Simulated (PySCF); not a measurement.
tetramethyldisiloxane (C4H14OSi2), singlet, at a GFN2-xTB geometry.

Here is a job for PySCF.
```python
from pyscf import gto, scf, dft

mol = gto.M(
    atom='''
C     2.14826997    1.52943537   -0.10758701
Si    1.58082494   -0.18921036    0.47245724
C     2.01649329   -1.50343559   -0.82952383
O    -0.02872759   -0.17727054    0.71428946
Si   -1.61450018   -0.01065102    0.38770279
C    -1.95386376    1.75320210   -0.23352731
C    -2.12810445   -1.28373109   -0.92666850
H     1.72969906    1.78398720   -1.07791043
H     1.83594866    2.29838139    0.59283650
H     3.22918319    1.58251928   -0.19307086
H     2.11496008   -0.52735406    1.79602854
H     1.62843803   -2.47673624   -0.54405342
H     3.09097631   -1.60079226   -0.95014233
H     1.59810617   -1.25904224   -1.80254028
H    -2.25121731   -0.26947449    1.68349968
H    -1.46174960    1.94591448   -1.18337999
H    -3.01625792    1.92661959   -0.37410023
H    -1.59154046    2.49138318    0.47584618
H    -1.87025598   -2.29116089   -0.61365335
H    -1.63309406   -1.10170594   -1.87711818
H    -3.19869274   -1.25914005   -1.10495798
''',
    basis='sto-3g',
    verbose=4,
)

mf = dft.RKS(mol)
mf.xc = 'pbe'
mf.disp = 'd3zero'
mf.kernel()
```

### Question
Estimate the HOMO-LUMO gap that PBE-D3ZERO/STO-3G run with PySCF returns for this input.

### Answer
7.89 eV

### Question
Predict the dipole moment from PBE-D3ZERO/STO-3G.

### Answer
0.52 D

### Question
Predict the nuclear repulsion energy from PBE-D3ZERO/STO-3G.

### Answer
476.1286 Eh

### Question
What is the computed Mulliken (on the basis functions themselves) charges in atom order (PBE-D3ZERO/STO-3G)?

### Answer
C1 -0.42, Si2 0.79, C3 -0.42, O4 -0.53, Si5 0.79, C6 -0.42, C7 -0.42, H8 0.07, H9 0.07, H10 0.07, H11 -0.14, H12 0.07, H13 0.07, H14 0.07, H15 -0.14, H16 0.07, H17 0.07, H18 0.07, H19 0.07, H20 0.07, H21 0.07

### Question
Predict the number of basis functions from PBE-D3ZERO/STO-3G.

### Answer
57

### Question
What total energy does PBE-D3ZERO/STO-3G give?

### Answer
-804.8835 Eh
